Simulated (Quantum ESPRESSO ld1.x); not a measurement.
The run below uses ld1.x (Quantum ESPRESSO 7.5).

```
 &input
    atom='He',
    iswitch=1,
    rel=1,
    dft='BLYP',
    config='1s1',
    verbosity='high',
    prefix='ld1',
    max_out_wfc=37,
    file_charge='ld1.rho',
 /
```

Command: `OMP_NUM_THREADS=1 ld1.x < ld1.in > ld1.out`

Output (excerpt):

```
     Program LD1 v.7.5 starts

     --------------------------- All-electron run ----------------------------

     scalar relativistic calculation

     atomic number is  2.00
     dft =BLYP   lsd =0 sic =0 latt =0  beta=0.20 tr2=1.0E-14
     Exchange-correlation= BLYP
                           (   1   3   1   3   0   0   0)
     mesh =1663 r(mesh) =  99.76853 a.u. xmin = -8.00 dx = 0.00800
     1 Ry =  13.60569312 eV, c = 137.03599908

     n l     nl                  e(Ry)          e(Ha)          e(eV)
     1 0     1S 1( 1.00)      -2.892750476      -1.446375238    -39.3578753

     final scf error:  9.1E-15 reached in  20 iterations

     Etot =      -3.818427 Ry,      -1.909214 Ha,     -51.952348 eV

     Ekin =       3.788331 Ry,       1.894165 Ha,      51.542865 eV
     Encl =      -7.782277 Ry,      -3.891139 Ha,    -105.883273 eV
     Eh   =       1.202781 Ry,       0.601390 Ha,      16.364665 eV
     Exc  =      -1.027262 Ry,      -0.513631 Ha,     -13.976606 eV
```

Run on one thread of a shared host, so times are rough (Intel(R) Xeon(R) Processor @ 2.60GHz): 0.54 s of CPU time, 0.58 s wall, 20 iterations on 1663 mesh points.
